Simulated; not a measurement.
`[CH3][Al]([CH3])[SeH]` + `NCN` → `NC[SeH]` + `[CH3][Al]([CH3])[NH2]`  (formal exchange of groups at the Se–Al bond)

Computed with an electronic-structure code on PBE0-D4/def2-TZVP structures; ΔE is electronic, products minus reactants. CCSD(T)/CBS is the MP2 limit (def2-TZVPP, def2-QZVPP) plus CCSD(T) − MP2 in def2-TZVPP, frozen cores. Functionals use def2-TZVPP. For Se outer-core shells are correlated without core-valence functions, which leaves a few kJ/mol of doubt a bond. Scalar relativity is left out up to krypton. Each species was taken in one conformer, which may not be the lowest.

`[CH3][Al]([CH3])[SeH]`:

Z-matrix (Å, degrees):
```
C
Al 1 1.950
H 1 1.092 2 113.1
H 1 1.096 2 110.2 3 120.4
H 1 1.094 2 111.0 3 -121.7
C 2 1.949 1 123.9 3 167.3
Se 2 2.330 1 119.9 3 -13.1
H 6 1.095 2 110.9 1 54.5
H 6 1.092 2 112.8 1 175.7
H 6 1.095 2 110.6 1 -63.6
H 7 1.469 2 92.9 1 0.7
```

`NCN`:

Cartesian coordinates in Å:
```
N -1.022 -0.451 -0.741
C -0.246 0.448 0.073
N 1.127 0.003 0.289
H -0.493 -0.700 -1.568
H -1.218 -1.311 -0.243
H -0.808 0.610 1.003
H -0.190 1.415 -0.436
H 1.693 0.751 0.673
H 1.158 -0.764 0.950
```

`NC[SeH]`:

Cartesian coordinates in Å:
```
N 0.340 -0.251 -1.100
C 0.307 -0.207 0.339
Se -1.500 -0.480 1.046
H 1.295 -0.204 -1.437
H -0.175 0.521 -1.502
H 0.675 0.712 0.807
H 0.889 -1.040 0.737
H -1.831 0.949 1.110
```

`[CH3][Al]([CH3])[NH2]`:

Z-matrix (Å, degrees):
```
C
Al 1 1.954
H 1 1.093 2 112.8
H 1 1.095 2 111.0 3 120.7
H 1 1.095 2 111.3 3 -121.1
C 2 1.954 1 123.5 3 176.1
N 2 1.774 1 118.4 3 -3.4
H 6 1.094 2 111.9 1 33.9
H 6 1.095 2 110.8 1 -84.9
H 6 1.093 2 112.4 1 155.4
H 7 1.007 2 125.0 1 0.9
H 7 1.007 2 125.1 1 -179.5
```

(1) Is it downhill or uphill in electronic energy at CCSD(T)/CBS, and by how much? (Estimate.)

(2) What do these levels give: LDA (SPW92), BHLYP-D4, B2PLYP, revPBE, SCS-MP2/def2-TZVPP, MP2/CBS(def2)? (Best estimate.)

Largest T1 diagnostic among the species: 0.010.

## Answers

(1) The calculation gave: Uphill: ΔE = +0.25 eV.

(2) The program gave: LDA (SPW92) 0.30, BHLYP-D4 0.28, B2PLYP 0.22, revPBE 0.28, SCS-MP2/def2-TZVPP 0.21, MP2/CBS(def2) 0.22 eV.

In def2-TZVPP, CCSD(T) changes the Hartree–Fock value by −0.11 eV (the triples alone add −0.01 eV) and MP2 changes it by −0.14 eV. From r2SCAN to r2SCAN0 (25 % exact exchange), in def2-TZVPP and without D4, ΔE moves by +0.04 eV. Leaving LDA and LC-ωPBE aside and taking each functional with its dispersion term where it has one, the values, not all of them listed here, spread over 0.17 eV, from BLYP-D4 to HSE06-D4.

Wall-clock times of runs on species here (8 to 12 atoms): BLYP-D4/def2-TZVPP single point (4 runs), 1.6 to 2.5 s each; BHLYP-D4/def2-TZVPP single point (4 runs), 2 to 3.6 s each; PBE0-D4/def2-TZVPP single point (4 runs), 1.9 to 3.5 s each; MP2/def2-QZVPP single point (4 runs), 14 to 27 s each; PBE0-D4/def2-TZVP relaxation (4 runs), 14 s to 2.2 min each; PBE0-D4/def2-TZVP vibrational analysis (4 runs), 65 s to 2.9 min each. They ran on 2 to 4 threads of Arm Neoverse V1 (where recorded). Some hosts were shared with other jobs. The program was a development build.
